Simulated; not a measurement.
Input (r2SCAN0/def2-TZVPD):

Input:
```yaml
crystal:
  periodic: [false, false, false]
  atoms:
    - {symbol: C, position_ang: [0.05865618, -0.88037539, 0.07896597]}
    - {symbol: C, position_ang: [-1.20765746, -0.54490941, 0.10147258]}
    - {symbol: F, position_ang: [-1.80648215, 0.60630057, 0.02029001]}
    - {symbol: Cl, position_ang: [1.33991758, 0.29425739, -0.08387619]}
    - {symbol: H, position_ang: [0.37374817, -1.90737191, 0.16065381]}
basis:
  gaussian:
    orbitals: def2-TZVPD
hamiltonian:
  xc: {name: r2SCAN0}
magnetization: {spin_polarized: true, initial_magnetization: 1}
output: {forces: true}
```

End of the output:

```
integrals: 0.08 GiB planned
904 factors; their error is unknown
mean field: 0.94 GiB planned
mean field evaluation 1: about -17322.2736 eV, gradient 2.4e1 eV
mean field evaluation 2: about -17321.5704 eV, gradient 2.6e1 eV
mean field evaluation 4: about -17324.9277 eV, gradient 1.9e0 eV
mean field evaluation 8: about -17324.9533 eV, gradient 2.0e-1 eV
mean field evaluation 16: about -17324.9944 eV, gradient 1.4e-3 eV
mean field -17324.99436024 eV, -636.6817994359 hartree, gradient 3.8e-5 eV, S^2 0.779778; 0 other end points of the search recorded, 0 dependent functions left out
the calculation of the forces begins
reference -17324.99437964 eV, -636.6818001489 hartree; 20, 19 occupied and 149, 150 virtual orbitals, 904 factors
Total energy: -17324.99437964 eV, -636.6818001489 hartree
Atom 0 at     0.058656    -0.880375     0.078966 Å, force     0.164089     0.301536    -0.034834 eV/Å
Atom 1 at    -1.207657    -0.544909     0.101473 Å, force    -0.021358     0.424175    -0.038339 eV/Å
Atom 2 at    -1.806482     0.606301     0.020290 Å, force     0.324638    -0.511645     0.033608 eV/Å
Atom 3 at     1.339918     0.294257    -0.083876 Å, force    -0.418188    -0.325969     0.047838 eV/Å
Atom 4 at     0.373748    -1.907372     0.160654 Å, force    -0.049181     0.111903    -0.008273 eV/Å
Dipole moment:    -0.044536    -0.248234     0.024848 e Å
```
